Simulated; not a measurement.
Reactions of dimethylcadmium.

Calculated with an electronic-structure code (gas phase, PBE0-D4/def2-TZVP geometries, no zero-point term in ΔE). CBS: MP2 limit from def2 TZ/QZ plus the TZ coupled-cluster correction, frozen cores. This one scheme is used for every species. Functionals use def2-TZVPP. Elements past krypton have def2 core potentials. For Br, Cd, Ge, Nb, Sn outer-core shells are correlated without core-valence functions, which leaves a few kJ/mol of doubt a bond. Scalar relativity is left out up to krypton. One conformer a species, not always the lowest.

| reaction | ωB97X-V (kJ/mol) | r2SCAN-D4 (kJ/mol) | MP2/CBS(def2) (kJ/mol) |
| --- | --- | --- | --- |
| `[CH3][Cd][CH3]` + `[F][Nb]([F])(=[S])[Cl]` → `[CH3][Cd][F]` + `[CH3][Nb]([F])(=[S])[Cl]` | 88 | 90 | 85 |
| `[CH3][Cd][CH3]` + `NB(N)O[SiH3]` → `[CH3][Cd][NH2]` + `CB(N)O[SiH3]` | 60 | 61 | 62 |
| `[CH3][Cd][CH3]` + `C#[C][GeH2][F]` → `[CH3][Cd][F]` + `C#[C][GeH2][CH3]` | -17 | -18 | -12 |
| `[CH3][Cd][CH3]` + `CB(O)CN` → `[CH3][Cd][OH]` + `CB(C)CN` | 90 | 89 | 92 |
| `[CH3][Cd][CH3]` + `[NH2][Ge][OH]` → `[CH3][Cd][NH2]` + `[CH3][Ge][OH]` | 69 | 71 | 72 |
| `[CH3][Cd][CH3]` + `C[CH2][SnH2][SiH3]` → `C[CH2][Cd][CH3]` + `[CH3][SnH2][SiH3]` | 9 | 8 | 10 |
| `[CH3][Cd][CH3]` + H₂O → `[CH3][Cd][OH]` + CH₄ | -48 | -51 | -40 |
| `[CH3][Cd][CH3]` + `CC(C)C#N` → `[CH3][Cd][CH](C)C` + `CC#N` | 32 | 27 | 30 |
| `[CH3][Cd][CH3]` + `CC(C)=CCl` → `[CH3][Cd][Cl]` + `CC=C(C)C` | -176 | -171 | -169 |
| `[CH3][Cd][CH3]` + HBr → `[CH3][Cd][Br]` + CH₄ | -190 | -190 | -186 |

Give the CCSD(T)/CBS values in the same order. (An estimate is asked.)

Computed: 79, 60, -18, 91, 67, 10, -43, 30, -174, -188 kJ/mol.

Largest T1 diagnostic: 0.023, for `[F][Nb]([F])(=[S])[Cl]`.

Wall times of runs on species here (2 to 15 atoms): PBE0-D4/def2-TZVPP single point (27 runs), 0.2 to 4.4 s each on 2 to 4 threads, plus one NVIDIA H100 GPU for 2 of the runs; PBE0-D4/def2-TZVP vibrational analysis (24 runs), 0.8 s to 3.7 min each on 2 to 4 threads, plus one NVIDIA H100 GPU for one of the runs. They ran on various AMD EPYC, Arm Neoverse and Intel Xeon processors (where recorded). Some hosts and some GPUs were shared, and the program was a development build.
